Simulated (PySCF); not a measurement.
These compounds are isomers of formula C6H8O2.

A. `O=COCC1=CCC1`
B. `O=C(/C=C/C=C\C)O`
C. `InChI=1S/C6H8O2/c1-5(2)3-4-6(7)8/h5H,1-2H3,(H,7,8)`
D. SMILES C(=C/C)/C=C/OC=O
E. SMILES CCCC#CC(=O)O

Spectrum 1. $^{1}$H NMR (400 MHz, computed): δ 6.20 (br s, 1H), 2.44 (t, 2H), 1.58 (m, 2H), 1.28 (t, 3H). $^{13}$C{$^{1}$H} NMR (computed): δ 158.5 (C), 99.4 (C), 79.4 (C), 25.6 (CH2), 23.1 (CH2), 15.1 (CH3).

Spectrum 2. $^{1}$H NMR (400 MHz, computed): δ 6.18 (br s, 1H), 2.66 (sept, 1H), 1.32 (d, 6H). $^{13}$C{$^{1}$H} NMR (computed): δ 158.3 (C), 103.5 (C), 78.0 (C), 24.4 (CH3), 23.3 (CH).

Spectrum 3. $^{1}$H NMR (400 MHz, computed): δ 8.11 (d, 1H), 8.06 (s, 1H), 6.76 (m, 1H), 6.18 (m, 1H), 5.91 (m, 1H), 1.98 (d, 3H). $^{13}$C{$^{1}$H} NMR (computed): δ 161.5 (CH), 145.2 (CH), 137.4 (CH), 130.2 (CH), 118.2 (CH), 17.0 (CH3).

Spectrum 4. $^{1}$H NMR (400 MHz, computed): δ 8.03 (m, 1H), 6.47 (m, 1H), 6.31 (m, 1H), 5.88 (d, 1H), 5.87 (br s, 1H), 2.12 (d, 3H). $^{13}$C{$^{1}$H} NMR (computed): δ 170.9 (C), 147.7 (CH), 147.3 (CH), 135.1 (CH), 127.3 (CH), 17.9 (CH3).

Spectrum 5. $^{1}$H NMR (400 MHz, computed): δ 8.21 (s, 1H), 6.08 (t, 1H), 4.91 (s, 2H), 2.50 (m, 2H), 2.49 (m, 2H). $^{13}$C{$^{1}$H} NMR (computed): δ 165.1 (CH), 151.3 (C), 136.9 (CH), 66.3 (CH2), 30.6 (CH2), 28.3 (CH2).

How the numbers were obtained: shieldings: GIAO PBE0/pcSseg-1, structure optimised with GFN2-xTB, in PySCF (isolated molecule, non-relativistic Hamiltonian, rapidly exchanging positions averaged, one computed conformer).

Shifts are taken against calculated references (same method and geometry level): $^{1}$H, $^{13}$C against TMS. Where no couplings were computed, multiplicities follow the n + 1 count of equivalent neighbours, and m marks all less simple cases (inequivalent or close neighbours, rings, F or P nearby). Acid and N–H amide carbonyl carbons lie up to 10 ppm further downfield in solution (hydrogen bonding). Shifts are as computed. Against solution values, carbons near 30 ppm lie about +3 ppm off and those near 130 ppm about +5 ppm (rms about the fit 2.1 ppm; single classes can miss by 10 ppm). Of 1328 compounds with measured shifts, 309 miss one by over three times the rms of a fit or turn the order of signals round; such compounds aren't used in these exercises. Signals without a measured value on file couldn't be tested in this way; 1H shifts scatter by 0.2 ppm about their fit, and single ones miss by 0.5 ppm. OH and NH positions are gas-phase values without hydrogen bonding to other molecules.

Question: Which spectrum belongs to which compound?

Answer: 1–E, 2–C, 3–D, 4–B, 5–A.

- Spectrum 1 (E): 6 $^{13}$C signals; δC 158.5 is a carboxylic acid carbon; δC 99.4 is an alkyne carbon.
- Spectrum 2 (C): 5 $^{13}$C signals; δC 158.3 is a carboxylic acid carbon; δC 103.5 is an alkyne carbon.
- Spectrum 3 (D): 6 $^{13}$C signals; δC 161.5 is an ester carbonyl carbon; δC 145.2 is an alkene carbon bearing oxygen.
- Spectrum 4 (B): 6 $^{13}$C signals; δC 170.9 is a carboxylic acid carbon; δC 147.7 is a β carbon of a C=C–C=O unit.
- Spectrum 5 (A): 6 $^{13}$C signals; δC 165.1 is an ester carbonyl carbon; δC 151.3 is a fully substituted alkene carbon.

Run times: 5 timed runs behind this (PBE0/pcSseg-1 NMR shielding; inputs of 16 atoms) took 15 to 45 s of wall time each (median 30 s), on one thread of various AMD EPYC, Arm Neoverse and Intel Xeon processors. The hosts were shared with other jobs, which can slow a run.
